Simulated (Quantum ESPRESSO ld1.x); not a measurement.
Problem. These are the eigenvalues of the occupied orbitals of an atom or ion with whole-number occupations (eV). All-electron calculation, Dirac Kohn-Sham, PBE, spin-unpolarised, spherical densities, point nucleus. Program: ld1.x of Quantum ESPRESSO 7.5.

1s1/2: -109848
2s1/2: -20371.4
2p1/2: -19625.7
2p3/2: -16190.7
3s1/2: -5127.06
3p1/2: -4789.48
3p3/2: -4002.67
3d3/2: -3465.86
3d5/2: -3304.50
4s1/2: -1311.60
4p1/2: -1160.76
4p3/2: -957.996
4d3/2: -717.079
4d5/2: -679.599
4f5/2: -363.602
4f7/2: -354.048
5s1/2: -312.292
5p1/2: -254.982
5p3/2: -208.608
5d3/2: -125.060
5d5/2: -118.264
6s1/2: -76.7419
6p1/2: -60.0540
6p3/2: -51.8460
5f5/2: -34.6651

Which element is it, and in what charge state? The configuration may be excited. Open shells, if any, fill j = l - 1/2 first.

Solution. Z = 90, thorium, charge +4: Th4+ in [Hg] 6p5 5f1. The list shows which subshells hold electrons but not how many an open one holds; the 1s level, -4036.9 hartree, gives Z - s = 89.9 by -(Z - s)^2/2, which with screening and relativity narrows Z to a few neighbours, and the depths of the outer levels then fix element, charge and occupations together.

The run behind this took 0.91 s on one thread (processor not recorded).
